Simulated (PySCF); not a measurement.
**Two-component Hartree-Fock for Pa(90+) (protactinium, charge +90)**

Start: 1s1; 1s1/2 filled at m_j = +1/2. Calculated with PySCF 2.14 in an uncontracted even-tempered set (14 s from 380 bohr⁻², ratio 2.4; 12 p from 490 bohr⁻², ratio 2.4; 3 d from 1500 bohr⁻², ratio 2.6; 3 f from 2200 bohr⁻², ratio 2.6): generalised Hartree-Fock with the X2C-1e Hamiltonian and a Gaussian nucleus; one run each with spin-orbit coupling (SO) switched off, then screened by Boettger's factors.

| spinor shell | electrons | ε, spin-free (eV) | ε, screened SO (eV) | weight of nominal j (screened SO) | rms radius, screened SO (bohr) |
| --- | --- | --- | --- | --- | --- |
| 1s1/2 | 1 | -128763.4 | -128763.4 | 1.000 | 0.0153 |

```json
{"quantity": "E (hartree)", "spin-free": "-4731.96682", "screened SO": "-4731.96682"}
{"quantity": "M_J", "spin-free": "1/2", "screened SO": "1/2"}
{"quantity": "⟨J²⟩", "spin-free": "0.750", "screened SO": "0.750"}
{"quantity": "⟨L²⟩", "spin-free": "0.000", "screened SO": "0.000"}
{"quantity": "⟨S²⟩", "spin-free": "0.750", "screened SO": "0.750"}
```

Breit and QED terms are absent; they matter most for the inner s and p1/2 levels.

Densities and radii are taken from the X2C orbitals without a picture-change correction, which distorts them close to the nucleus.

Without spin-orbit coupling the j labels of p, d and f shells carry no meaning; the spin-free column gives the mean over the occupied spinors of each nl shell.
